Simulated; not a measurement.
The numbers below are computed, except where a source is named.
Species: Am III. Configuration: [Rn] 5f7.

Level of theory: non-relativistic Kohn-Sham, exchange-only PBE, spin-polarised, spherical densities, point nucleus; open shells are filled with parallel spins first (spin-orbit coupling, left out, can overturn this in heavy ions); relativity is left out, which matters for an element this heavy (a radial shooting solver on a logarithmic mesh with Libxc functionals).

Energy parts (Ry):
part                    energy
total              -55387.6509
kinetic             55387.6509
electron-nucleus  -131356.7890
Hartree             21487.4663
exchange             -905.9791

Orbitals (lengths in bohr, moments of r in powers of bohr):
[
 {"orbital": "1s down", "occ.": "1", "eigenvalue (Ry)": "-7893.212", "<r>": "0.01591", "<1/r>": "94.44"},
 {"orbital": "1s up", "occ.": "1", "eigenvalue (Ry)": "-7893.212", "<r>": "0.01591", "<1/r>": "94.44"},
 {"orbital": "2s up", "occ.": "1", "eigenvalue (Ry)": "-1378.305", "<r>": "0.06652", "<1/r>": "22.42"},
 {"orbital": "2s down", "occ.": "1", "eigenvalue (Ry)": "-1378.300", "<r>": "0.06652", "<1/r>": "22.42"},
 {"orbital": "2p up", "occ.": "3", "eigenvalue (Ry)": "-1335.025", "<r>": "0.05607", "<1/r>": "22.47"},
 {"orbital": "2p down", "occ.": "3", "eigenvalue (Ry)": "-1335.023", "<r>": "0.05607", "<1/r>": "22.47"},
 {"orbital": "3s up", "occ.": "1", "eigenvalue (Ry)": "-351.3026", "<r>": "0.1652", "<1/r>": "8.855"},
 {"orbital": "3s down", "occ.": "1", "eigenvalue (Ry)": "-351.2222", "<r>": "0.1652", "<1/r>": "8.855"},
 {"orbital": "3p up", "occ.": "3", "eigenvalue (Ry)": "-329.9799", "<r>": "0.1565", "<1/r>": "8.822"},
 {"orbital": "3p down", "occ.": "3", "eigenvalue (Ry)": "-329.9062", "<r>": "0.1565", "<1/r>": "8.822"},
 {"orbital": "3d up", "occ.": "5", "eigenvalue (Ry)": "-290.1396", "<r>": "0.1355", "<1/r>": "8.777"},
 {"orbital": "3d down", "occ.": "5", "eigenvalue (Ry)": "-290.0860", "<r>": "0.1354", "<1/r>": "8.778"},
 {"orbital": "4s up", "occ.": "1", "eigenvalue (Ry)": "-90.38488", "<r>": "0.3506", "<1/r>": "4.035"},
 {"orbital": "4s down", "occ.": "1", "eigenvalue (Ry)": "-90.35438", "<r>": "0.3506", "<1/r>": "4.035"},
 {"orbital": "4p up", "occ.": "3", "eigenvalue (Ry)": "-80.43309", "<r>": "0.3494", "<1/r>": "3.961"},
 {"orbital": "4p down", "occ.": "3", "eigenvalue (Ry)": "-80.40028", "<r>": "0.3494", "<1/r>": "3.961"},
 {"orbital": "4d up", "occ.": "5", "eigenvalue (Ry)": "-61.84930", "<r>": "0.3444", "<1/r>": "3.815"},
 {"orbital": "4d down", "occ.": "5", "eigenvalue (Ry)": "-61.80940", "<r>": "0.3443", "<1/r>": "3.815"},
 {"orbital": "4f up", "occ.": "7", "eigenvalue (Ry)": "-36.01432", "<r>": "0.3287", "<1/r>": "3.590"},
 {"orbital": "4f down", "occ.": "7", "eigenvalue (Ry)": "-35.95082", "<r>": "0.3286", "<1/r>": "3.591"},
 {"orbital": "5s up", "occ.": "1", "eigenvalue (Ry)": "-20.25196", "<r>": "0.7189", "<1/r>": "1.887"},
 {"orbital": "5s down", "occ.": "1", "eigenvalue (Ry)": "-19.95667", "<r>": "0.7165", "<1/r>": "1.896"},
 {"orbital": "5p up", "occ.": "3", "eigenvalue (Ry)": "-16.33101", "<r>": "0.7478", "<1/r>": "1.798"},
 {"orbital": "5p down", "occ.": "3", "eigenvalue (Ry)": "-16.01979", "<r>": "0.7450", "<1/r>": "1.807"},
 {"orbital": "5d up", "occ.": "5", "eigenvalue (Ry)": "-9.44465", "<r>": "0.8265", "<1/r>": "1.597"},
 {"orbital": "5d down", "occ.": "5", "eigenvalue (Ry)": "-9.10229", "<r>": "0.8233", "<1/r>": "1.605"},
 {"orbital": "6s up", "occ.": "1", "eigenvalue (Ry)": "-3.53913", "<r>": "1.616", "<1/r>": "0.7974"},
 {"orbital": "6s down", "occ.": "1", "eigenvalue (Ry)": "-3.29253", "<r>": "1.654", "<1/r>": "0.7756"},
 {"orbital": "6p up", "occ.": "3", "eigenvalue (Ry)": "-2.45834", "<r>": "1.822", "<1/r>": "0.7025"},
 {"orbital": "6p down", "occ.": "3", "eigenvalue (Ry)": "-2.26426", "<r>": "1.882", "<1/r>": "0.6763"},
 {"orbital": "5f up", "occ.": "7", "eigenvalue (Ry)": "-1.61816", "<r>": "1.187", "<1/r>": "1.114"},
 {"orbital": "5f down", "occ.": "0", "eigenvalue (Ry)": "-1.27973", "<r>": "1.238", "<1/r>": "1.087"}
]

The highest occupied level is 5f up at -22.016 eV. Virial ratio -V/T = 2.00000.

The run behind this took 0.47 s on one thread (processor not recorded).
